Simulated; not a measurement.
Computed with an electronic-structure code on PBE0-D4/def2-TZVP structures; ΔE is electronic, products minus reactants. CCSD(T)/CBS adds triple-zeta CCSD(T) − MP2 to the extrapolated MP2 energy (def2 sets, frozen cores). DFT in def2-TZVPP. One conformer a species, not always the lowest.

Reaction (redistribution): `[BH2][AlH][CH2][SiH3]` + `CN([SiH3])CF` → `[BH2][AlH][N](C)[SiH3]` + `FCC[SiH3]`

```tsv
level	ΔE (kJ/mol)
r2SCAN-D4	-69.8
B2PLYP	-74.6
r2SCAN	-69.6
HF/def2-TZVPP	-77.8
MP2/def2-TZVPP	-76.8
CCSD/def2-TZVPP	-76.8
HF/CBS(def2)	-78.6
MP2/CBS(def2)	-77.1
```

Q: What does CCSD(T)/CBS give? (Best estimate.)

A: The calculation gave: -76.3 kJ/mol. The listed levels differ from it by 6.5, 1.7, 6.7, -1.5, -0.5, -0.5, -2.3, -0.8 kJ/mol.

Largest T1 diagnostic among the species: 0.012.

CCSD(T)/CBS has its own doubt, a few kJ/mol and more with outer-core shells, so smaller differences from it don't rank the levels.

Wall times of runs on species here: CCSD(T)/def2-TZVPP single point (4 runs), 4.8 to 15 min each. They ran on 2 to 4 threads of Arm Neoverse V1 or Arm Neoverse V2. Shared hosts; development build.
